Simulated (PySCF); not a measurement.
## How the method moves the adiabatic energies of losing or gaining an electron of `C[P@TB6](C)(C)(C)C` (C5H15P)

All levels share the GFN2-xTB structures and the GFN2-xTB thermal terms; only the single-point energies (PySCF) change. Values are adiabatic energies of losing or gaining an electron (0 K, eV).

```csv
level,ionisation energy to the radical cation
r2SCAN/ma-def2-SVP,7.08
CAM-B3LYP-D3(BJ)/ma-def2-SVP,7.33
```

The spread: 0.24 eV, from 7.08 to 7.33.

Caveats: ma-def2-SVP is a small basis, whose errors can reach tens of kJ/mol.

Differences come from unrounded values, so a last digit can differ from that of the printed terms.

---

# How the method moves the adiabatic energies of losing or gaining an electron of `Cc1cpcc([SiH3])c1` (C6H9PSi)

All levels share the PBE0-D3(BJ)/def2-SVP structures and the GFN2-xTB thermal terms; only the single-point energies (PySCF) change. Values are adiabatic energies of losing or gaining an electron (0 K, eV).

| level | ionisation energy to the radical cation | time |
| --- | --- | --- |
| M06-2X/6-31G* (grid 3, conv 1e-10, max cycle 100) | 8.58 | 8.2 min |
| ωB97X-D3(BJ)/def2-SV(P) | 8.69 | 2.5 min |
| ωB97X-D3(BJ)/ma-def2-SVP | 8.71 | – |

Times are wall times for all single points of a level on 1 thread of Arm Neoverse V2, a shared host; the dash marks the run that also made the structures.

The spread: 0.13 eV, from 8.58 to 8.71.

Caveats: ma-def2-SVP is a small basis, whose errors can reach tens of kJ/mol.

Bases without diffuse functions serve anions poorly.

---

# How the method moves the adiabatic energies of losing or gaining an electron of `B1C=CC=C1` (C4H5B)

All levels share the GFN2-xTB structures and the GFN2-xTB thermal terms; only the single-point energies (PySCF) change. Values are adiabatic energies of losing or gaining an electron (0 K, eV).

At BHandHLYP/pcseg-1:
```
                               quantity  value
 electron affinity to the radical anion   0.91
ionisation energy to the radical cation   8.43
```

Problem. What does PBE0-D3(BJ)/ma-def2-TZVP give?

Solution. electron affinity to the radical anion: 1.28 (change 0.38); ionisation energy to the radical cation: 8.43 (change 0.00).

Caveats: pcseg-1 is a small basis, whose errors can reach tens of kJ/mol; pcseg-1 has no diffuse functions and serves anions poorly.

Differences come from unrounded values, so a last digit can differ from that of the printed terms.
